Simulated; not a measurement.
One elementary step

Start structure (CH7ClOSi, singlet), relaxed at PBE0-D4/def2-TZVP:

```csv
atom,x (Å),y (Å),z (Å)
Si1,1.5052,-0.0614,-0.5988
Cl2,2.7844,0.7232,0.8072
O3,-0.0109,-0.1596,-0.0165
C4,-0.7849,0.9529,0.3840
H5,1.9290,-1.4387,-0.9095
H6,1.5710,0.8488,-1.7669
H7,-1.6917,-2.0835,0.2565
H8,-2.3008,-2.5024,0.3673
H9,-0.8227,1.7163,-0.4006
H10,-0.3799,1.4011,1.2957
H11,-1.7987,0.6033,0.5819
```

The step: CH₅ClOSi ([CH3][O][SiH2][Cl]) + H₂ → CH₆OSi ([CH3][O][SiH3]) + HCl; bonds formed: Si1–H8, Cl2–H7; bonds broken: Si1–Cl2, H7–H8. Computed with an electronic-structure code (basis: def2-TZVPP and def2-QZVPP); correlated methods freeze the cores. Extrapolation: Hartree–Fock as exp(−7.88 √X), correlation as X^−2.97. Energies below are by CCSD(T) at an estimated basis limit (MP2 extrapolated from triple and quadruple zeta, plus CCSD(T) − MP2 in triple zeta).

Q: What are the electronic barrier and the energy of the step, from the start structure to the end structure? (An estimate is asked for; the value comes from the calculation.)

A: By the calculation: Barrier 221.3 kJ/mol; step energy 92.3 kJ/mol (uphill); reverse barrier, their difference, 129.1 kJ/mol. Barrier and step energy count from the start structure, the reverse barrier from the end structure.

The saddle point: One imaginary mode of 694i cm⁻¹.
```
   pair  start (Å)  saddle (Å)  end (Å)
 Si1–H8       4.62        1.71     1.50
 Cl2–H7       5.31        1.72     1.28
Si1–Cl2       2.06        2.49     3.87
  H7–H8       0.75        0.90     1.96
```

Zero-point energy (harmonic, PBE0-D4): ZPE is 192.8 kJ/mol at the start and 198.5 kJ/mol at the saddle, so the barrier goes from 221.3 to 227.1 kJ/mol.

The T1 diagnostic stays at or below 0.013.

Labels in which every atom is bracketed show which atoms are joined, not bond orders.

For scale, one of the runs: CCSD(T)/def2-TZVPP, 244 basis functions, launched by `dft run in.yaml --threads 4 --pin off --events-out ev --progress --plain --max-ram 9574MiB`. Time: 2.2 min of wall clock on 4 CPU threads of an AMD EPYC 7R43; the host was shared. Peak host memory: 4.7 GiB.
